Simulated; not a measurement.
All-electron atom: Fr3+ in [Hg] 6p(1/2: 2, 3/2: 2). Method: Dirac Kohn-Sham, PBE, spin-unpolarised, spherical densities, finite nucleus; Fermi nuclear charge, rms radius 5.6951 fm; computed with a radial shooting solver on a logarithmic mesh with Libxc functionals.

Radial electron density D(r) = 4 pi r^2 rho(r):

r (bohr)   D(r) (e/bohr)
0.0006732          9.764
0.0007774          12.01
0.0009051          14.88
0.001045           18.17
0.001217           22.34
0.001417           27.31
0.001636           32.86
0.001905           39.69
0.0022             47.11
0.002561           55.97
0.002957           65.26
0.003443           75.86
0.004008           86.99
0.004629           97.60
0.005388           108.3
0.006223           117.3
0.007245           124.9
0.008434           129.7
0.00974            131.2
0.01134            129.7
0.0131             125.8
0.01524            120.6
0.01775            116.5
0.0205             115.8
0.02386            120.3
0.02756            130.0
0.03208            144.1
0.03705            157.1
0.04313            165.3
0.05021            164.0
0.05799            154.2
0.06751            140.7
0.07796            133.0
0.09076            136.4
0.1057             148.9
0.122              158.4
0.1421             153.5
0.1641             133.0
0.191              107.1
0.2206             94.32
0.2568             98.74
0.2989             109.3
0.3452             108.4
0.4019             90.43
0.4642             66.01
0.5404             45.69
0.6291             35.96
0.7265             32.39
0.8458             28.45
0.9768             22.67
1.137              16.12
1.324              11.08
1.529              8.032
1.78               5.859
2.055              4.133
2.393              2.508
2.763              1.317
3.217             0.5410
3.745             0.1742
4.325            0.04569
5.035           0.008009
5.815           0.001079

D(r) has 4 maxima, at r = 0.00974, 0.0456, 0.127, 0.319 bohr, and minima at 0.0195, 0.0805, 0.228 bohr, inside which lie 2.05, 10.94, 30.11 electrons.

Cost: the run behind this took 0.23 s of wall time on one thread (processor not recorded).
